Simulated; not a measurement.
The radon ion Rn3+, configuration [Hg] 6p3. Calculated with a radial shooting solver on a logarithmic mesh with Libxc functionals: Dirac Kohn-Sham, PBE, spin-unpolarised, spherical densities, finite nucleus; open shells are shared between the two j in proportion to 2j + 1; Fermi nuclear charge, rms radius 5.6915 fm.

Unscreened Slater integrals over Kohn-Sham orbitals (hartree). Large and small components are both included.

F0(6p3/2,6p3/2): 0.40466
F2(6p3/2,6p3/2): 0.22293
F0(6p3/2,6p1/2): 0.42378
G2(6p3/2,6p1/2): 0.22469
F0(6p3/2,6s1/2): 0.44414
G1(6p3/2,6s1/2): 0.26888
F0(6p3/2,5d5/2): 0.49287
F2(6p3/2,5d5/2): 0.16247
G1(6p3/2,5d5/2): 0.053235
G3(6p3/2,5d5/2): 0.049131
F0(6p1/2,6p1/2): 0.44741
F0(6p1/2,6s1/2): 0.47318
G1(6p1/2,6s1/2): 0.32284
F0(6p1/2,5d5/2): 0.53727
G3(6p1/2,5d5/2): 0.071811
F0(6s1/2,6s1/2): 0.50579
F0(6s1/2,5d5/2): 0.59319
G2(6s1/2,5d5/2): 0.11844
F0(5d5/2,5d5/2): 0.83033
F2(5d5/2,5d5/2): 0.43887
F4(5d5/2,5d5/2): 0.29632

The run behind this took 0.15 s on one thread (processor not recorded).
